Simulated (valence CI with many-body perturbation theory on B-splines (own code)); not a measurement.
## Es67+: fill in the table

Calculated by relativistic CI+MBPT: four valence electrons over a frozen Dirac-Fock core [Ar] 3d10, a basis of 11 s, 11 p, 9 d, 7 f, 5 g, 2 h, 1 i functions for each j, with the one-electron correlation potential Σ1 (screened to all orders), the two-electron term Σ2, the three-electron term Σ3, Breit, model QED; selected single and double excitations, second order for the rest (own B-spline code, finite nucleus).

No measured spectrum was set against this ion. As an estimate, large intervals hold to a few tenths of a per cent, small ones and those within an open d or f shell to about a per cent.

| Level | E (× 10³ cm⁻¹) |
| --- | --- |
| (4s^2 4p1/2^2) J=0 | 0.00 |
| (4s^2 4p1/2 4p3/2) J=1 | 3717.6 |
| (4s^2 4p1/2 4p3/2) J=2 | 3767.8 |
| (4s 4p1/2^2 4p3/2) J=2 | 5082.3 |
| (4s 4p1/2^2 4p3/2) J=1 | 5255.2 |
| (4s^2 4p1/2 4d3/2) J=2 | ? |
| (4s^2 4p1/2 4d3/2) J=1 | 5925.2 |
| (4s^2 4p1/2 4d5/2) J=2 | 6553.3 |
| (4s^2 4p1/2 4d5/2) J=3 | ? |
| (4s 4p1/2^2 4d3/2) J=1 | ? |
| (4s 4p1/2^2 4d3/2) J=2 | 7117.4 |
| (4s^2 4p3/2^2) J=2 | ? |
| (4s^2 4p3/2^2) J=0 | 7637.4 |
| (4s 4p1/2^2 4d5/2) J=3 | 7900.7 |
| (4s 4p1/2^2 4d5/2) J=2 | ? |
| (4s^2 4p1/2 4f5/2) J=3 | 8655.1 |
| (4s^2 4p1/2 4f5/2) J=2 | 8734.9 |
| (4s 4p1/2 4p3/2^2) J=2 [a] | 8738.1 |
| (4s 4p1/2 4p3/2^2) J=3 | 8851.9 |
| (4s 4p1/2 4p3/2^2) J=0 | ? |

Levels are named by their leading jj configuration (3d3/2^4 stands for four electrons in 3d with j = 3/2), which in mixed levels can hold well under half, so a name can repeat and another be missing. Letters in brackets count levels of one name in rising energy.

**Question.** The levels stand in rising order. What does the calculation give for the missing energies?

**Answer.** (4s^2 4p1/2 4d3/2) J=2 5687.0; (4s^2 4p1/2 4d5/2) J=3 6567.7; (4s 4p1/2^2 4d3/2) J=1 7067.1; (4s^2 4p3/2^2) J=2 7525.7; (4s 4p1/2^2 4d5/2) J=2 7999.8; (4s 4p1/2 4p3/2^2) J=0 8918.8.

Cost: the run behind this took 3.4 min (wall time) on one thread of Arm Neoverse V1. The host was shared with other jobs.
